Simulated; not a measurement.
Cost and result up the ladder for MnN tetracyanoporphyrin (C₂₄H₈MnN₉) (42 atoms). Total charge 0; singlet. Geometry: r2SCAN-D4/def2-SVP.

```xyz
42

N     4.271   -2.682   -3.292
C     3.445   -2.163   -2.654
C     2.434   -1.527   -1.870
C     2.360   -0.129   -1.909
C     3.260    0.693   -2.675
C     2.880    1.984   -2.456
C     1.755    1.928   -1.560
N     1.447    0.633   -1.221
C     1.084    3.064   -1.091
C     1.531    4.340   -1.552
N     1.897    5.382   -1.926
C     0.012    3.032   -0.190
C    -0.639    4.214    0.311
C    -1.617    3.783    1.157
C    -1.546    2.345    1.158
N    -0.540    1.892    0.340
C    -2.394    1.530    1.918
C    -3.396    2.168    2.712
N    -4.213    2.688    3.361
C    -2.315    0.133    1.963
C    -3.171   -0.685    2.782
C    -2.791   -1.976    2.564
C    -1.710   -1.923    1.614
N    -1.417   -0.630    1.258
C    -1.043   -3.060    1.140
C    -1.482   -4.336    1.610
N    -1.839   -5.377    1.995
C     0.035   -3.028    0.246
C     0.732   -4.206   -0.199
C     1.710   -3.775   -1.045
C     1.592   -2.341   -1.102
N     0.572   -1.889   -0.302
H     4.076    0.315   -3.290
H     3.315    2.901   -2.852
H    -0.367    5.235    0.044
H    -2.326    4.371    1.739
H    -3.952   -0.304    3.439
H    -3.191   -2.890    3.001
H     0.496   -5.223    0.111
H     2.455   -4.359   -1.584
Mn   -0.232   -0.021   -0.279
N    -1.176   -0.106   -1.413
```

The program on 2 threads of AMD EPYC 7R13 on a shared host and a share (18 GiB) of an NVIDIA H100 80GB HBM3. Times are rough, and most runs start from the orbitals of an earlier one. No level here is sound enough to serve as a yardstick. Binding counts from free atoms at the same level (N quartet, C triplet, H doublet, Mn sextet; other spins of the atoms weren't run), without zero-point energy or a counterpoise term.

HSE06 is defined as in plane-wave codes, on full-range PBE exchange. Single mean-field runs in def2-SVP, def2-TZVP are fitted with def2-universal-jkfit.

Run but left out: BHLYP-D4/def2-SVP (restricted singlet, unstable in another Hartree–Fock run and untested here); MP2/def2-SVP (restricted singlet, unstable towards broken spin symmetry).

| level | functions | wall time |
| --- | --- | --- |
| PBE0-D4/def2-SVP | 533 | 3.9 s |
| HSE06-D4/def2-SVP | 533 | 4.5 s |
| PBE-D4/def2-SVP (with forces) | 533 | 4.9 s |
| r2SCAN0-D4/def2-SVP | 533 | 5 s |
| PBE-D4/def2-TZVP | 1116 | 6 s |
| r2SCAN-D4/def2-SVP (with forces) | 533 | 6.5 s |
| PBE0-D4/def2-TZVP | 1116 | 8 s |

(1) Estimate what each level gives for the binding energy per atom (eV).

## Answers

(1) 
```csv
level,binding energy per atom (eV),remarks
PBE0-D4/def2-SVP,5.84,restricted SCF unstable in HF
HSE06-D4/def2-SVP,5.85,restricted SCF unstable in HF
PBE-D4/def2-SVP (with forces),6.13,restricted SCF unstable in HF
r2SCAN0-D4/def2-SVP,5.56,restricted SCF unstable in HF
PBE-D4/def2-TZVP,6.02,restricted SCF unstable in HF
r2SCAN-D4/def2-SVP (with forces),5.78,restricted SCF unstable in HF
PBE0-D4/def2-TZVP,5.74,restricted SCF unstable in HF
```
